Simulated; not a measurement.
Input (PBE0/def2-SVP):

Input:
```yaml
crystal:
  periodic: [false, false, false]
  atoms:
    - {symbol: Br, position_ang: [-0.00000000, -0.00000000, -0.04054719]}
    - {symbol: H, position_ang: [0.00000000, 0.00000000, 1.41915152]}
basis:
  gaussian:
    orbitals: def2-SVP
hamiltonian:
  xc: {name: PBE0}
total_charge: 1
magnetization: {spin_polarized: true, initial_magnetization: 1}
```

End of the output:

```
WARN dft: RAYON_NUM_THREADS=1 ignored (pool sized by the plan → 1); use --threads N
Functional definition: PBE0
integrals: 0.00 GiB planned
359 factors; integrals over basis functions are off by at most 1.3e-3 eV
mean field: 0.11 GiB planned
mean field evaluation 1: about -70033.9214 eV, gradient 9.6e0 eV
mean field evaluation 2: about -70034.1557 eV, gradient 8.5e0 eV
mean field evaluation 4: about -70034.3295 eV, gradient 5.6e-1 eV
mean field evaluation 8: about -70034.3464 eV, gradient 7.5e-3 eV
mean field evaluation 16: about -70034.3464 eV, gradient 9.1e-6 eV
mean field -70034.34638435 eV, -2573.7147586400 hartree, gradient 9.1e-6 eV, S^2 0.752788; 0 other end points of the search recorded, 0 dependent functions left out
reference -70034.34639619 eV, -2573.7147590752 hartree; 18, 17 occupied and 19, 20 virtual orbitals, 359 factors
Total energy: -70034.34639619 eV, -2573.7147590752 hartree
```
